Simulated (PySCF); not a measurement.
The aim was a calculation of C$_{5}$H$_{8}$O$_{3}$, singlet, geometry from GFN2-xTB with TPSS/3-21G (PySCF).

PySCF was given this input:
```python
from pyscf import gto, scf, dft

mol = gto.Mole()
mol.atom = '''
    C     3.349093    0.566438    0.206271
    C     2.217083    0.679022   -0.472998
    C     1.010640   -0.077338   -0.076871
    O     0.932988   -0.838832    0.853015
    O    -0.009613    0.191101   -0.912124
    C    -1.242865   -0.466816   -0.657837
    C    -2.033662    0.239522    0.454295
    O    -3.334463   -0.267079    0.580440
    H     4.239904    1.106795   -0.063864
    H     3.402220   -0.084902    1.063671
    H     2.105608    1.314430   -1.338198
    H    -1.793683   -0.429088   -1.602321
    H    -1.057923   -1.508203   -0.374787
    H    -1.546659    0.066297    1.416189
    H    -2.043913    1.320578    0.250352
    H    -3.818588   -0.112397   -0.238860
'''
mol.basis = '3-21g'
mol.charge = 0
mol.spin = 0
mol.verbose = 4
mol.build()

mf = dft.RKS(mol)
mf.xc_code = 'tpss'
mf.kernel()
```

It wrote (shortened):

```
PySCF version 2.14.0

[INPUT] verbose = 4
[INPUT] num. atoms = 16
[INPUT] num. electrons = 62
[INPUT] charge = 0
[INPUT] spin (= nelec alpha-beta = 2S) = 0
[INPUT] symmetry False subgroup None
[INPUT] Mole.unit = angstrom
[INPUT] Symbol           X                Y                Z      unit          X                Y                Z       unit  Magmom
[...]
nuclear repulsion = 369.427926039494
number of shells = 56
number of NR pGTOs = 144
number of NR cGTOs = 88
basis = 3-21g
ecp = {}

******** <class 'pyscf.dft.rks.RKS'> ********
method = RKS
initial guess = minao
damping factor = 0
level_shift factor = 0
DIIS = <class 'pyscf.scf.diis.CDIIS'>
diis_start_cycle = 1
diis_space = 8
diis_damp = 0
SCF conv_tol = 1e-09
SCF conv_tol_grad = None
SCF max_cycles = 50
direct_scf = True
direct_scf_tol = 1e-13
XC library pyscf.dft.libxc version 7.1.2
    S. Lehtola, C. Steigemann, M. J. T. Oliveira, and M. A. L. Marques,  SoftwareX 7, 1–5 (2018)
XC functionals = LDA,VWN
    P. A. M. Dirac,  Math. Proc. Cambridge Philos. Soc. 26, 376 (1930)
    F. Bloch,  Z. Phys. 57, 545 (1929)
    S. H. Vosko, L. Wilk, and M. Nusair,  Can. J. Phys. 58, 1200 (1980)
radial grids:
    Treutler-Ahlrichs [JCP 102, 346 (1995); DOI:10.1063/1.469408] (M4) radial grids

becke partition: Becke, JCP 88, 2547 (1988); DOI:10.1063/1.454033
pruning grids: <function nwchem_prune>
grids dens level: 3
symmetrized grids: False
atomic radii adjust function: <function treutler_atomic_radii_adjust>
small_rho_cutoff = 0
<class 'pyscf.dft.rks.RKS'> does not have attributes  xc_code
Set gradient conv threshold to 3.16228e-05
Initial guess from minao.
tot grids = 191304
init E= -416.060302412311
[...]
cycle= 1 E= -415.044957397477  delta_E= 1.02  |g|= 1.09  |ddm|= 4.06
[...]
cycle= 2 E= -414.011117735783  delta_E= 1.03  |g|= 2.49  |ddm|= 3.87
[...]
cycle= 3 E= -415.145584258607  delta_E= -1.13  |g|= 0.794  |ddm|= 3.25
[...]
cycle= 4 E= -415.271619893433  delta_E= -0.126  |g|= 0.145  |ddm|= 0.77
[...]
cycle= 5 E= -415.27443089165  delta_E= -0.00281  |g|= 0.0802  |ddm|= 0.194
[...]
cycle= 6 E= -415.275755234078  delta_E= -0.00132  |g|= 0.0262  |ddm|= 0.0938
[...]
cycle= 7 E= -415.275900550946  delta_E= -0.000145  |g|= 0.00921  |ddm|= 0.0345
[...]
cycle= 8 E= -415.275921355089  delta_E= -2.08e-05  |g|= 0.00347  |ddm|= 0.0104
[...]
cycle= 9 E= -415.275923936968  delta_E= -2.58e-06  |g|= 0.00074  |ddm|= 0.00389
[...]
cycle= 10 E= -415.275924036791  delta_E= -9.98e-08  |g|= 0.000269  |ddm|= 0.001
[...]
cycle= 11 E= -415.275924054851  delta_E= -1.81e-08  |g|= 4.84e-05  |ddm|= 0.000372
[...]
cycle= 12 E= -415.275924055487  delta_E= -6.37e-10  |g|= 1.58e-05  |ddm|= 7.58e-05
[...]
Extra cycle  E= -415.275924055318  delta_E= 1.69e-10  |g|= 3.19e-05  |ddm|= 5.18e-05
converged SCF energy = -415.275924055318
```

Question: Why isn't this the intended calculation, and what should change?

Answer: The functional was set on a name that is no attribute, so the default LDA ran. The run ends without an error, but with the wrong result: -415.27592 Eh against -418.72036 Eh for the correct input (3.44 Eh). Signs: functional in use LDA,VWN in place of tpss. Mend: mf.xc.
```diff
 mf = dft.RKS(mol)
-mf.xc_code = 'tpss'
+mf.xc = 'tpss'
 mf.kernel()
```
